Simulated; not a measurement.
Results of a calculation; reference values are marked as such.
Q: Ionisation ladder of americium, from Am22+ to Am43+. Each ion is in the ground configuration listed by NIST, and IE = E(next ion) - E(this ion). Code: a radial shooting solver on a logarithmic mesh with Libxc functionals. Model: Dirac Kohn-Sham, BLYP, spin-unpolarised, spherical densities, finite nucleus; open shells fill j = l - 1/2 first; Fermi nuclear charge, rms radius 5.9048 fm.

species           configuration  IE, Delta-SCF (eV)  -e(HOMO) (eV)   HOMO  <r> HOMO (bohr)
Am22+             [Xe] 4f14 5d5              571.86         556.66  5d5/2            0.744
Am23+             [Xe] 4f14 5d4                   ?         600.73  5d3/2            0.720
Am24+             [Xe] 4f14 5d3              648.18         632.26  5d3/2            0.714
Am25+             [Xe] 4f14 5d2              680.27         664.16  5d3/2            0.707
Am26+             [Xe] 4f14 5d1              712.72         696.43  5d3/2            0.701
Am27+                 [Xe] 4f14                   ?         839.77  5p3/2            0.664
Am28+    [Kr] 4d10 4f14 5s2 5p5              891.46         874.16  5p3/2            0.659
Am29+    [Kr] 4d10 4f14 5s2 5p4              926.23         908.80  5p3/2            0.655
Am30+    [Kr] 4d10 4f14 5s2 5p3              961.22         943.69  5p3/2            0.650
Am31+    [Kr] 4d10 4f14 5s2 5p2              1087.3         1068.1  5p1/2            0.593
Am32+    [Kr] 4d10 4f14 5s2 5p1              1125.9         1106.6  5p1/2            0.589
Am33+        [Kr] 4d10 4f14 5s2              1238.1         1218.3  5s1/2            0.575
Am34+        [Kr] 4d10 4f14 5s1                   ?         1257.9  5s1/2            0.572
Am35+            [Kr] 4d10 4f14              1508.4         1474.8  4f7/2            0.321
Am36+            [Kr] 4d10 4f13              1576.3         1542.2  4f7/2            0.318
Am37+            [Kr] 4d10 4f12              1645.3         1610.6  4f7/2            0.314
Am38+            [Kr] 4d10 4f11              1715.3         1680.1  4f7/2            0.311
Am39+            [Kr] 4d10 4f10              1786.4         1750.7  4f7/2            0.308
Am40+             [Kr] 4d10 4f9              1858.6         1822.3  4f7/2            0.305
Am41+             [Kr] 4d10 4f8              1931.8         1895.0  4f7/2            0.303
Am42+             [Kr] 4d10 4f7              2006.0         1968.7  4f7/2            0.300
Am43+             [Kr] 4d10 4f6                   ?         2061.2  4f5/2            0.293

Estimate the withheld Delta-SCF values.

A: Am23+: 616.46 eV (NIST 616); Am27+: 856.94 eV (NIST 870); Am34+: 1277.9 eV (NIST 1280); Am43+: 2099.4 eV (NIST 2070).

Beside tabulated values, note that spin-unpolarised runs miss the spin-polarisation part of the exchange energy of open shells.

Cost: 23 timed runs behind this took 0.12 to 0.17 s of wall time each (median 0.14 s), on one thread (processor not recorded).
